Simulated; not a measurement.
The numbers below are computed, except where a source is named.
All-electron atom: Rf2+ in [Rn] 5f14 7s2. Code: a radial shooting solver on a logarithmic mesh with Libxc functionals. Model: Dirac Kohn-Sham, PBE, spin-unpolarised, spherical densities, point nucleus.

Unscreened Slater integrals over Kohn-Sham orbitals (cm^-1). Large and small components are both included.

| integral | value |
|---|---|
| F0(7s1/2,7s1/2) | 69835 |
| F0(7s1/2,5f7/2) | 88183 |
| G3(7s1/2,5f7/2) | 4774.4 |
| F0(7s1/2,5f5/2) | 88409 |
| G3(7s1/2,5f5/2) | 4528.2 |
| F0(7s1/2,6p3/2) | 83717 |
| G1(7s1/2,6p3/2) | 12453 |
| F0(5f7/2,5f7/2) | 209450 |
| F2(5f7/2,5f7/2) | 104250 |
| F4(5f7/2,5f7/2) | 68341 |
| F6(5f7/2,5f7/2) | 50307 |
| F0(5f7/2,5f5/2) | 212510 |
| F2(5f7/2,5f5/2) | 105830 |
| F4(5f7/2,5f5/2) | 69419 |
| G2(5f7/2,5f5/2) | 105600 |
| G4(5f7/2,5f5/2) | 69299 |
| G6(5f7/2,5f5/2) | 51038 |
| F0(5f7/2,6p3/2) | 151930 |
| F2(5f7/2,6p3/2) | 62100 |
| G2(5f7/2,6p3/2) | 35158 |
| G4(5f7/2,6p3/2) | 26673 |
| F0(5f5/2,5f5/2) | 215700 |
| F2(5f5/2,5f5/2) | 107580 |
| F4(5f5/2,5f5/2) | 70641 |
| F0(5f5/2,6p3/2) | 152940 |
| F2(5f5/2,6p3/2) | 61180 |
| G2(5f5/2,6p3/2) | 33098 |
| G4(5f5/2,6p3/2) | 25353 |
| F0(6p3/2,6p3/2) | 130420 |
| F2(6p3/2,6p3/2) | 71358 |

Time and hardware: the calculation behind this took 0.24 s on one thread (processor not recorded).
